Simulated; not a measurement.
Species: Pa60+. Configuration: [Ar] 3d10 4s1.5 4p1.5 (fractional occupations, a model configuration).

All-electron calculation, Dirac Kohn-Sham, PBE, spin-unpolarised, spherical densities, point nucleus; open shells fill j = l - 1/2 first. Program: a radial shooting solver on a logarithmic mesh with Libxc functionals.

Energy parts (eV):
part                       energy
total                  -660755.46
kinetic                 822192.24
electron-nucleus      -1582015.63
Hartree                 107970.60
exchange-correlation     -8902.67

Orbitals (lengths in bohr, moments of r in powers of bohr):
1s1/2: occ. 2; eigenvalue (eV) -116436.4; <r> 0.01386; small-component weight 1.24e-01
2s1/2: occ. 2; eigenvalue (eV) -24557.60; <r> 0.05733; small-component weight 2.94e-02
2p1/2: occ. 2; eigenvalue (eV) -23813.10; <r> 0.04650; small-component weight 2.94e-02
2p3/2: occ. 4; eigenvalue (eV) -20169.21; <r> 0.05653; small-component weight 2.50e-02
3s1/2: occ. 2; eigenvalue (eV) -8670.681; <r> 0.1469; small-component weight 1.04e-02
3p1/2: occ. 2; eigenvalue (eV) -8344.796; <r> 0.1378; small-component weight 1.03e-02
3p3/2: occ. 4; eigenvalue (eV) -7470.998; <r> 0.1547; small-component weight 9.12e-03
3d3/2: occ. 4; eigenvalue (eV) -6974.755; <r> 0.1331; small-component weight 8.94e-03
3d5/2: occ. 6; eigenvalue (eV) -6793.287; <r> 0.1380; small-component weight 8.63e-03
4s1/2: occ. 1.5; eigenvalue (eV) -4275.561; <r> 0.2904; small-component weight 4.80e-03
4p1/2: occ. 1.5; eigenvalue (eV) -4132.543; <r> 0.2849; small-component weight 4.73e-03
4p3/2: occ. 0; eigenvalue (eV) -3827.176; <r> 0.3086; small-component weight 4.33e-03
4d3/2: occ. 0; eigenvalue (eV) -3615.985; <r> 0.2936; small-component weight 4.17e-03
4d5/2: occ. 0; eigenvalue (eV) -3551.556; <r> 0.2999; small-component weight 4.07e-03
4f5/2: occ. 0; eigenvalue (eV) -3321.243; <r> 0.2689; small-component weight 3.73e-03
4f7/2: occ. 0; eigenvalue (eV) -3300.247; <r> 0.2717; small-component weight 3.69e-03
5s1/2: occ. 0; eigenvalue (eV) -2545.258; <r> 0.4840; small-component weight 2.77e-03
5p1/2: occ. 0; eigenvalue (eV) -2474.953; <r> 0.4819; small-component weight 2.73e-03
5p3/2: occ. 0; eigenvalue (eV) -2332.062; <r> 0.5119; small-component weight 2.56e-03

The highest occupied level is 4p1/2 at -4132.5 eV. The density falls to 0.001 e/bohr^3 at r = 0.73 bohr.

Timing: the calculation behind this took 0.09 s (wall time) on one thread (processor not recorded).
